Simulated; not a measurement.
The numbers below are computed, except where a source is named.
Es XXIV, 76 electrons, occupied as [Xe] 4f14 5d8. Code: a radial shooting solver on a logarithmic mesh with Libxc functionals. Model: scalar-relativistic Kohn-Sham, LB94 model potential, spin-polarised, spherical densities, finite nucleus; open shells are filled with parallel spins first (spin-orbit coupling, left out, can overturn this in heavy ions); Fermi nuclear charge, rms radius 5.85 fm (estimated from 0.836 A^(1/3) + 0.57 fm).

X-ray form factor f0, the Fourier transform of the density (f0(0) = 76):

sin(theta)/lambda (1/angstrom)  f0 (electrons)
0.05                                    75.789
0.1                                     75.162
0.15                                    74.141
0.2                                     72.757
0.25                                    71.054
0.3                                     69.081
0.4                                     64.552
0.5                                     59.616
0.6                                     54.668
0.8                                     45.774
1                                       38.809
1.25                                    32.321
1.5                                     27.282
2                                       19.850

The run behind this took 0.35 s on one thread (processor not recorded).
